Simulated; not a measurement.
Reactions of Cl3HSeSi, SMILES `Cl[Si](Cl)(Cl)[SeH]`.

Program: an electronic-structure code. Geometries: PBE0-D4/def2-TZVP. ΔE: electronic, gas phase. CCSD(T)/CBS adds triple-zeta CCSD(T) − MP2 to the extrapolated MP2 energy (def2 sets, frozen cores). This one scheme is used for every species. DFT in def2-TZVPP. B3LYP here is the variant with VWN-RPA as its local correlation; programs differ in this. For Ga, Se outer-core shells are correlated without core-valence functions, which leaves a few kJ/mol of doubt a bond. Scalar relativity is left out up to krypton. One conformer a species, not always the lowest.

```json
{"reaction": "`Cl[Si](Cl)(Cl)[SeH]` + PH₃ → `P[SeH]` + `Cl[SiH](Cl)Cl`", "CCSD(T)/CBS(def2) (kJ/mol)": "44"}
{"reaction": "`Cl[Si](Cl)(Cl)[SeH]` + `O[Si](F)(F)F` → `F[Si](F)(F)O[Si](Cl)(Cl)Cl` + H₂Se", "CCSD(T)/CBS(def2) (kJ/mol)": "?"}
{"reaction": "`Cl[Si](Cl)(Cl)[SeH]` + `FBF` → `FB(F)[SeH]` + `Cl[SiH](Cl)Cl`", "CCSD(T)/CBS(def2) (kJ/mol)": "?"}
{"reaction": "`Cl[Si](Cl)(Cl)[SeH]` + `C=C[SiH2]O` → `O[SiH2]/C=C/[SeH]` + `Cl[SiH](Cl)Cl`", "CCSD(T)/CBS(def2) (kJ/mol)": "91"}
{"reaction": "`Cl[Si](Cl)(Cl)[SeH]` + `N[SiH2][SiH2]F` → `N[SiH2][SiH2][SeH]` + `F[Si](Cl)(Cl)Cl`", "CCSD(T)/CBS(def2) (kJ/mol)": "-28"}
{"reaction": "`Cl[Si](Cl)(Cl)[SeH]` + `[F][GaH2]` → `[F][GaH][SeH]` + `Cl[SiH](Cl)Cl`", "CCSD(T)/CBS(def2) (kJ/mol)": "?"}
{"reaction": "`Cl[Si](Cl)(Cl)[SeH]` + `CO[SiH](Cl)Cl` → `CO[Si](Cl)(Cl)[SeH]` + `Cl[SiH](Cl)Cl`", "CCSD(T)/CBS(def2) (kJ/mol)": "2"}
{"reaction": "`Cl[Si](Cl)(Cl)[SeH]` + `C[Si](C)(C)C[Si](C)(F)F` → `C[Si](C)(C)[Se][Si](Cl)(Cl)Cl` + `C[Si](C)(F)F`", "CCSD(T)/CBS(def2) (kJ/mol)": "-81"}
{"reaction": "`Cl[Si](Cl)(Cl)[SeH]` + `N=C=O` → `O=C=N[Si](Cl)(Cl)Cl` + H₂Se", "CCSD(T)/CBS(def2) (kJ/mol)": "-32"}
{"reaction": "`Cl[Si](Cl)(Cl)[SeH]` + `C[SiH3]` → `[SiH3]C[SeH]` + `Cl[SiH](Cl)Cl`", "CCSD(T)/CBS(def2) (kJ/mol)": "108"}
```

Fill in the missing values. (Estimate.)

The program gave: `Cl[Si](Cl)(Cl)[SeH]` + `O[Si](F)(F)F` → `F[Si](F)(F)O[Si](Cl)(Cl)Cl` + H₂Se: -57.0 kJ/mol; `Cl[Si](Cl)(Cl)[SeH]` + `FBF` → `FB(F)[SeH]` + `Cl[SiH](Cl)Cl`: +10.1 kJ/mol; `Cl[Si](Cl)(Cl)[SeH]` + `[F][GaH2]` → `[F][GaH][SeH]` + `Cl[SiH](Cl)Cl`: -51.9 kJ/mol.

Largest T1 diagnostic: 0.018, for `N=C=O`.

Wall-clock times of runs on species here (3 to 23 atoms): PBE0-D4/def2-TZVPP single point (25 runs), 0.56 to 16 s each on 2 to 6 threads, plus one NVIDIA H100 GPU for 4 of the runs; PBE0-D4/def2-TZVP vibrational analysis (20 runs), 4.5 s to 4 min each on 2 to 4 threads, plus one NVIDIA H100 GPU for one of the runs. They ran on various AMD EPYC, Arm Neoverse and Intel Xeon processors (where recorded). Some hosts and some GPUs were shared, so the times are rough. The program was a development build.
